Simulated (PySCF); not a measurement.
## The second ionisation energy along the 6p block

Calculated with PySCF 2.14 from differences of total energies of unrestricted determinants, without spin-orbit coupling. Values in eV. The last column holds reference values (NIST; (s) semi-empirical, (t) theoretical, else measured). Unmarked ones compare directly (S terms, centres of terms, or small fine structure); those marked * lie between the lowest fine-structure levels and include a spin-orbit shift.

```csv
element,configurations,UHF,MP2 (valence),SCS-MP2 (valence),CCSD (valence),CCSD(T) (valence),reference
"Bi (cc-pVDZ-PP with ECP60MDF, ECP)",[Xe] 4f14 5d10 6s2 6p2 → [Xe] 4f14 5d10 6s2 6p1,15.307,15.495,15.447,15.525,15.528,16.703 *
"Po (cc-pVDZ-PP with ECP60MDF, ECP)",[Xe] 4f14 5d10 6s2 6p3 → [Xe] 4f14 5d10 6s2 6p2,17.481,17.728,17.642,17.720,17.722,19.3 ± 1.7 (s) *
"At (cc-pVDZ-PP with ECP60MDF, ECP)",[Xe] 4f14 5d10 6s2 6p4 → [Xe] 4f14 5d10 6s2 6p3,16.622,16.993,17.001,17.032,17.037,17.88 ± 0.02 (s) *
"Rn (cc-pVDZ-PP with ECP60MDF, ECP)",[Xe] 4f14 5d10 6s2 6p5 → [Xe] 4f14 5d10 6s2 6p4,18.917,19.377,19.357,19.378,19.381,18.99 ± 0.06 (t) *
```

For Bi, Po, At, Rn a determinant mixes LS terms or the coupling is close to jj, so these rows are model values.

"Valence" correlates the outer s and p shells and, in groups 3 to 12 and the f block, the outer d or f shell, open or full, or the next shell where the ion has no valence electron left; the wider scheme adds the next inner shell.
